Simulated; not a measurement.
Species: Si29H34S (one Si=S double bond), charge 0, multiplicity 1, gas phase. Level: PBE-D3(BJ)/def2-SVP.  1 Ha = 27.2114 eV.

| state (all at the geometry of the parent) | total energy (Ha) |
|---|---|
| parent, N electrons | -8807.28565 |
| N − 1 electrons | -8807.02889 |
| N + 1 electrons | -8807.34722 |

The Kohn–Sham HOMO–LUMO gap of the parent is 1.92 eV, and the atom farthest from the centroid lies 6.6 Å from it.

Work out the vertical ionisation energy, the vertical electron affinity and the fundamental gap. Read what the fundamental gap exceeds the Kohn–Sham gap by as a charging energy e²/C, and give C and the radius of a conducting sphere of that capacitance.

IE = E(N − 1) − E(N) = 0.25676 Ha = 6.99 eV. EA = E(N) − E(N + 1) = 0.06157 Ha = 1.68 eV. Both are measured against an electron at rest far away. Fundamental gap IE − EA = 5.31 eV. The basis has no diffuse functions, which puts the anion too high, so the affinity is too small and the gap too large. Charging energy U = 5.31 − 1.92 = 3.39 eV. C = e²/U = 0.1602 aF·eV / 3.39 eV = 0.047 aF. A sphere has C = 4πε₀R, so R = 14.40 eV·Å / U = 4.2 Å, against 6.6 Å to the farthest nucleus. The reading is a model: it holds as far as a semilocal functional adds the electron as a classical charge, and a dielectric around the species lowers U.
